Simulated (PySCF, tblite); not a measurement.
Isomers of C5H11FO3Si. Level: GFN2-xTB in tblite, geometry and Hessian alike; calculated harmonic values, unscaled, isolated species. Errors from tens to a few hundred cm⁻¹ against measured bands are possible. Modes of hydrogen on silicon can be 10 to 20 % off. One conformer each.

Electronic energies: PBE0/pcSseg-1 single points on the GFN2-xTB geometries (PySCF, gas phase).

| SMILES | electronic energy, lowest = 0 (kcal/mol) |
| --- | --- |
| C[C@@H](CF)[C@@H](O[SiH3])C(=O)O | 41.6 |
| CC[Si@@]1(F)COCOCO1 | 1.9 |
| CCO[Si@H]1OC[C@H](F)CO1 | 0.0 |
| C[C@@H](CF)[C@H](O[SiH3])C(=O)O | 40.5 |

Task: How do GFN2-xTB zero-point energies change the relative energies?

Result: 
```
                          SMILES  ZPE (kcal/mol)  of it from modes above 1550 cm⁻¹  electronic (kcal/mol)  with ZPE, lowest = 0 (kcal/mol)  lowest mode (cm⁻¹)  rings
         CCO[Si@H]1OC[C@H](F)CO1           101.9                              45.6                    0.0                              0.0                  15      1
             CC[Si@@]1(F)COCOCO1           102.6                              46.5                    1.9                              2.6                  43      1
 C[C@@H](CF)[C@H](O[SiH3])C(=O)O            97.4                              47.0                   40.5                             35.9                  50      0
C[C@@H](CF)[C@@H](O[SiH3])C(=O)O            97.4                              47.0                   41.6                             37.1                  52      0
```

The zero-point energies span 5.2 kcal/mol, from `C[C@@H](CF)[C@H](O[SiH3])C(=O)O` to `CC[Si@@]1(F)COCOCO1`. The order is unchanged.

Task: And how do the electronic energies of GFN2-xTB itself compare?

Result: `CCO[Si@H]1OC[C@H](F)CO1` 0.0; `CC[Si@@]1(F)COCOCO1` 34.5; `C[C@@H](CF)[C@H](O[SiH3])C(=O)O` 50.0; `C[C@@H](CF)[C@@H](O[SiH3])C(=O)O` 50.1 kcal/mol, lowest = 0. Against the energies above, taken from the same isomer `CCO[Si@H]1OC[C@H](F)CO1`, the largest difference is 32.6 kcal/mol.

Task: What do entropy and thermal enthalpy add at 298.15 K and 1 bar (rigid rotor, harmonic oscillator, one conformer each)?

Result: 
```tsv
SMILES	point group	symmetry number	S (cal/(mol K))	H − H(0) (kcal/mol)	ZPE + H − H(0) − TS (kcal/mol)
CC[Si@@]1(F)COCOCO1	C1	1	106.7	7.87	78.7
C[C@@H](CF)[C@H](O[SiH3])C(=O)O	C1	1	109.2	8.25	73.1
C[C@@H](CF)[C@@H](O[SiH3])C(=O)O	C1	1	109.2	8.27	73.1
```

Not tabulated: `CCO[Si@H]1OC[C@H](F)CO1` (lowest mode only 15 cm⁻¹).

Wall time of the runs with 21 atoms in the input: PBE0/pcSseg-1 NMR shielding in PySCF (4 runs), 98 s to 2 min each. They ran on one thread of Arm Neoverse N1. Each time covers all that its run computed. The hosts were shared with other jobs.
